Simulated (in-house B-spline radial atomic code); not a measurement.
# Bk V (Bk4+): [Rn] 5f7

All numbers are computed (Dirac-Hartree-Fock, average of configuration; Fermi nucleus of rms radius 5.81532 fm) with an all-electron radial atomic-structure program (B-spline basis), not measured.

Screening seen three ways: the hydrogenic charge with the same mean radius, Z_r = [3n² - l(l+1)]/(2<r>), the one with the same energy, Z_e = n√(-2ε), and Slater's rules. Values are occupation-weighted means over j. An effective charge above Z reflects the relativistic contraction of the inner shells.

```csv
shell,electrons,ε (eV),<r> (bohr),Z_r,Z_e,Slater
1s,2,-132600,0.0126,119.03,98.72,96.70
2s,2,-25513,0.05201,115.37,86.61,92.85
2p,6,-21290,0.0491,101.84,79.12,92.85
3s,2,-6673.8,0.1356,99.52,66.44,85.75
3p,6,-5482.3,0.1401,89.22,60.22,85.75
3d,10,-4321.2,0.1296,81.03,53.46,75.85
4s,2,-1834.6,0.2934,81.79,46.45,69.25
4p,6,-1434.6,0.3153,72.94,41.07,69.25
4d,10,-997.45,0.3289,63.85,34.25,57.85
4f,14,-575.19,0.3213,56.02,26.01,46.45
5s,2,-468.27,0.6053,61.96,29.33,39.35
5p,6,-337.07,0.6764,53.96,24.89,39.35
5d,10,-185.67,0.7897,43.69,18.47,25.85
6s,2,-108.66,1.317,41.01,16.96,13.30
6p,6,-72.138,1.569,33.77,13.82,13.30
5f,7,-55.177,1.103,28.57,10.07,16.90
```

The least bound orbital is 5f7/2 at -54.48 eV, while the most diffuse is 6p3/2 (<r> = 1.638 bohr against 1.113 bohr): energy order and size order differ.

Spin-orbit splittings of the orbital energies (j = l + 1/2 above j = l - 1/2 when positive): 2p 5001 eV, 3p 1179 eV, 3d 230 eV, 4p 319.4 eV, 4d 57.96 eV, 4f 15.56 eV, 5p 79.92 eV, 5d 12.29 eV, 6p 15.18 eV, 5f 1.636 eV.

For the 1s electron the small component carries 14.4 % of the norm, the zero-frequency Breit interaction raises the level by 616.2 eV, self-energy by 435.9 eV, and vacuum polarisation lowers it by 117.9 eV.

The density falls to 0.001 bohr⁻³ at 3.255 bohr; Σ<r²> = 45.725 bohr² gives, by the non-relativistic formula and without the paramagnetism of open shells, a Langevin diamagnetic susceptibility of -36.21×10⁻⁶ cm³/mol.

A run of the calculation behind this took 2.1 s on one thread (processor not recorded).
